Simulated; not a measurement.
Input (RPA@PBE/def2-QZVPP):
A basis named .json is the Basis Set Exchange file of that set.

Input:
```yaml
crystal:
  periodic: [false, false, false]
  atoms:
    - {symbol: W, position_ang: [0.03710101, 0.05296509, 0.04995165]}
    - {symbol: O, position_ang: [1.51758210, -0.55095755, -0.55741779]}
    - {symbol: O, position_ang: [-0.51686346, -0.91891025, 1.34379327]}
    - {symbol: F, position_ang: [-1.19458044, 0.87105840, -1.10971402]}
basis:
  gaussian:
    orbitals: def2-QZVPP.json
hamiltonian:
  xc: pbe
magnetization: {spin_polarized: true, initial_magnetization: 1}
correlation: {method: rpa, electrons: outside_noble_gas}
```

End of the output:

```
integrals: 0.68 GiB planned
1604 factors; integrals over basis functions are off by at most 6.0e-4 eV
mean field: 1.40 GiB planned
mean field evaluation 1: about -8618.1987 eV, gradient 7.9e1 eV
mean field evaluation 2: about -8618.1985 eV, gradient 7.9e1 eV
mean field evaluation 4: about -8628.4370 eV, gradient 5.5e1 eV
mean field evaluation 8: about -8638.5952 eV, gradient 9.9e-1 eV
mean field evaluation 16: about -8638.5982 eV, gradient 2.2e-3 eV
mean field evaluation 32: about -8602.5322 eV, gradient 3.8e1 eV
mean field -8638.59823183 eV, -317.4626295676 hartree, gradient 4.0e-6 eV, S^2 0.756185; 0 other end points of the search recorded, 0 dependent functions left out
7 core orbitals not correlated
reference -8590.51771304 eV, -315.6957030923 hartree; 13, 12 occupied and 232, 233 virtual orbitals, 1604 factors
Total energy: -8631.96532515 eV, -317.2188747430 hartree
```

The spin state was set by rule; other spins were not relaxed.
